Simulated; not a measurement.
Isolated molecules relaxed with PBE0-D4/def2-TZVP; ΔE leaves out vibrations. CCSD(T)/CBS is the MP2 limit (def2-TZVPP, def2-QZVPP) plus CCSD(T) − MP2 in def2-TZVPP, frozen cores. This one scheme is used for every species. DFT in def2-TZVPP. B3LYP here is the variant with VWN-RPA as its local correlation; programs differ in this. Each species was taken in one conformer, which may not be the lowest.

Reaction (redistribution): `FB(Cl)O[SiH3]` + `[SiH3][SiH2]CS` → `[SiH3]OB(S)Cl` + `FC[SiH2][SiH3]`

`FB(Cl)O[SiH3]`:

Cartesian coordinates in Å:
```
F -1.338 -0.958 -1.360
B -0.294 -1.343 -0.639
Cl 0.199 -3.022 -0.747
O 0.366 -0.490 0.147
Si 0.276 1.116 0.556
H 0.042 1.188 2.016
H 1.576 1.732 0.208
H -0.827 1.777 -0.181
```

`[SiH3][SiH2]CS`:

Z-matrix (Å, degrees):
```
Si
Si 1 2.344
H 1 1.488 2 110.8
H 1 1.489 2 110.3 3 120.2
H 1 1.489 2 110.4 3 -120.3
C 2 1.883 1 111.4 3 179.8
H 2 1.487 1 110.2 3 -58.8
H 2 1.491 1 109.3 3 60.2
S 6 1.813 2 112.1 1 -177.9
H 6 1.092 2 112.0 1 -52.8
H 6 1.093 2 109.1 1 65.8
H 9 1.343 6 97.3 2 49.6
```

`[SiH3]OB(S)Cl`:

Cartesian coordinates in Å:
```
Si 1.267 -0.973 -0.420
O -0.137 -0.658 0.399
B -1.017 0.343 0.542
S -0.815 1.905 -0.356
Cl -2.386 0.104 1.632
H 2.368 -1.034 0.568
H 1.101 -2.279 -1.095
H 1.527 0.096 -1.416
H -1.909 2.494 0.146
```

`FC[SiH2][SiH3]`:

Cartesian coordinates in Å:
```
F 1.090 -0.591 1.889
C -0.263 -0.346 1.672
Si -0.495 0.733 0.123
Si 0.586 -0.231 -1.713
H -0.668 0.142 2.565
H -0.770 -1.309 1.557
H -1.962 0.832 -0.124
H 0.032 2.100 0.385
H 0.281 0.543 -2.947
H 2.058 -0.245 -1.508
H 0.110 -1.629 -1.898
```

```json
{"level": "PBE-D4", "ΔE (kJ/mol)": "115.6", "difference from CCSD(T)/CBS": "-14.4"}
{"level": "PBE0-D4", "ΔE (kJ/mol)": "122.6", "difference from CCSD(T)/CBS": "-7.4"}
{"level": "PBE", "ΔE (kJ/mol)": "116.6", "difference from CCSD(T)/CBS": "-13.4"}
{"level": "r2SCAN", "ΔE (kJ/mol)": "123.8", "difference from CCSD(T)/CBS": "-6.2"}
{"level": "PBE0", "ΔE (kJ/mol)": "123.5", "difference from CCSD(T)/CBS": "-6.5"}
{"level": "B3LYP", "ΔE (kJ/mol)": "123.6", "difference from CCSD(T)/CBS": "-6.4"}
{"level": "MP2/def2-TZVPP", "ΔE (kJ/mol)": "135.2", "difference from CCSD(T)/CBS": "5.2"}
{"level": "SCS-MP2/def2-TZVPP", "ΔE (kJ/mol)": "132.5", "difference from CCSD(T)/CBS": "2.5"}
{"level": "CCSD/def2-TZVPP", "ΔE (kJ/mol)": "132.1", "difference from CCSD(T)/CBS": "2.1"}
{"level": "CCSD(T)/def2-TZVPP", "ΔE (kJ/mol)": "130.1", "difference from CCSD(T)/CBS": "0.1"}
{"level": "HF/def2-QZVPP", "ΔE (kJ/mol)": "137.2", "difference from CCSD(T)/CBS": "7.2"}
{"level": "MP2/def2-QZVPP", "ΔE (kJ/mol)": "135.5", "difference from CCSD(T)/CBS": "5.5"}
{"level": "SCS-MP2/def2-QZVPP", "ΔE (kJ/mol)": "133.2", "difference from CCSD(T)/CBS": "3.2"}
{"level": "HF/CBS(def2)", "ΔE (kJ/mol)": "137.4", "difference from CCSD(T)/CBS": "7.4"}
{"level": "MP2/CBS(def2)", "ΔE (kJ/mol)": "135.0", "difference from CCSD(T)/CBS": "5.0"}
{"level": "CCSD/CBS(def2)", "ΔE (kJ/mol)": "131.9", "difference from CCSD(T)/CBS": "1.9"}
{"level": "CCSD(T)/CBS", "ΔE (kJ/mol)": "130.0", "difference from CCSD(T)/CBS": "0"}
```

Largest T1 diagnostic among the species: 0.012.

From PBE to PBE0 (25 % exact exchange), in def2-TZVPP and without D4, ΔE moves by +6.9 kJ/mol.

CCSD(T)/CBS has its own doubt, a few kJ/mol and more with outer-core shells, so smaller differences from it don't rank the levels.

Wall-clock times of runs on species here (8 to 12 atoms): PBE-D4/def2-TZVPP single point (4 runs), 1.5 to 4.4 s each on 2 to 4 threads; PBE0-D4/def2-TZVPP single point (4 runs), 1.9 to 5.5 s each on 2 to 4 threads; MP2/def2-QZVPP single point (3 runs), 14 to 20 s each on 4 threads; PBE0-D4/def2-TZVP relaxation (4 runs), 14 to 58 s each on 2 to 4 threads; CCSD(T)/def2-TZVPP single point (4 runs), 5 s to 2.1 min each on 2 to 4 threads, plus one NVIDIA H100 GPU for one of the runs; PBE0-D4/def2-TZVP vibrational analysis (2 runs), 2.2 to 3.7 min each on 2 to 4 threads. They ran on various Arm Neoverse and Intel Xeon processors (where recorded). Some hosts and some GPUs were shared with other jobs. The program was a development build.
